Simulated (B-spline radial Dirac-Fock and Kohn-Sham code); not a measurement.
Two-hole binding energies of Cm⁹⁺

System: Cm⁹⁺ in the configuration 1s2 2s2 2p6 3s2 3p6 3d10 4s2 4p6 4d10 4f14 5s2 5p6 5d10 5f5 6s2 6p2.

Model: Dirac-Fock ΔSCF + Breit + QED. Program: a radial B-spline solver. U is the two-hole binding energy less the two single-hole energies, the effective repulsion of the holes after relaxation. Each two-hole energy is an average over J within one jj subconfiguration.

| holes | E(a) (eV) | E(b) (eV) | E(ab) (eV) | U (eV) |
| --- | --- | --- | --- | --- |
| 1s⁻² | 128375.0 | 128375.0 | 258957.6 | 2207.6 |
| 1s⁻¹ 2p1/2⁻¹ | 128375.0 | 23796.7 | ? | ? |
| 1s⁻¹ 3p1/2⁻¹ | 128375.0 | 6090.9 | 134681.0 | 215.1 |
| 2s⁻¹ 2p1/2⁻¹ | 24676.5 | 23796.7 | 48817.5 | 344.3 |
| 2s⁻¹ 2p3/2⁻¹ | 24676.5 | 19114.3 | 44090.1 | 299.2 |
| 2p1/2⁻¹ 3s⁻¹ | 23796.7 | 6489.7 | 30437.2 | 150.8 |
| 2p1/2⁻¹ 3p3/2⁻¹ | 23796.7 | 4990.9 | 28931.7 | 144.0 |
| 2p1/2⁻¹ 3d5/2⁻¹ | 23796.7 | 4156.3 | 28102.5 | 149.5 |
| 2p3/2⁻¹ 3p1/2⁻¹ | 19114.3 | 6090.9 | 25363.2 | 158.0 |
| 2p3/2⁻¹ 3d5/2⁻¹ | 19114.3 | 4156.3 | 23413.9 | 143.3 |
| 3d3/2⁻² | 4371.2 | 4371.2 | 8859.4 | 116.9 |
| 4d3/2⁻² | 1067.4 | 1067.4 | 2181.5 | 46.7 |
| 4f7/2⁻² | 617.4 | 617.4 | 1282.5 | 47.7 |
| 5d5/2⁻² | 256.0 | 256.0 | 536.3 | 24.4 |

Q: Give the missing two-hole energy and U.

A: E(ab) = 152863.8 eV and U = 692.0 eV.

Values without a named source are computed, but for edge energies of neutral atoms, which are taken from tables.
